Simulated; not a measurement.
Values are calculated unless marked as measured or tabulated.
Es, configuration [Rn] 5f10.25 7s2 7p0.75 (fractional occupations, a model configuration). Code: a radial shooting solver on a logarithmic mesh with Libxc functionals. Model: scalar-relativistic Kohn-Sham, PBEsol, spin-unpolarised, spherical densities, finite nucleus; Fermi nuclear charge, rms radius 5.85 fm (estimated from 0.836 A^(1/3) + 0.57 fm).

Radial electron density D(r) = 4 pi r^2 rho(r):

```
   r/bohr * D(r) (the largest magnitude, 199, reaches the edge; | marks zero)
0.0005084 |   *
0.0007114 |     *
0.0009876 |        *
 0.001382 |            *
 0.001918 |                  *
 0.002685 |                        *
 0.003757 |                               *
 0.005215 |                                     *
 0.007298 |                                        *
  0.01013 |                                      *
  0.01418 |                                  *
  0.01968 |                                     *
  0.02754 |                                               *
  0.03853 |                                                      *
  0.05349 |                                               *
  0.07485 |                                            *
   0.1039 |                                                     *
   0.1454 |                                          *
   0.2035 |                                  *
   0.2825 |                                      *
   0.3953 |                    *
   0.5487 |             *
   0.7678 |          *
    1.074 |     *
    1.492 |  *
    2.087 |*
    2.897 *
    4.054 *
    5.628 *
    7.876 *
    11.02 *
     15.3 *
```

D(r) has 4 maxima, at r = 0.00736, 0.0379, 0.107, 0.259 bohr, and minima at 0.0154, 0.0669, 0.186 bohr, inside which lie 1.82, 10.71, 30.16 electrons.

Timing: the calculation behind this took 0.31 s of wall time on one thread (processor not recorded).
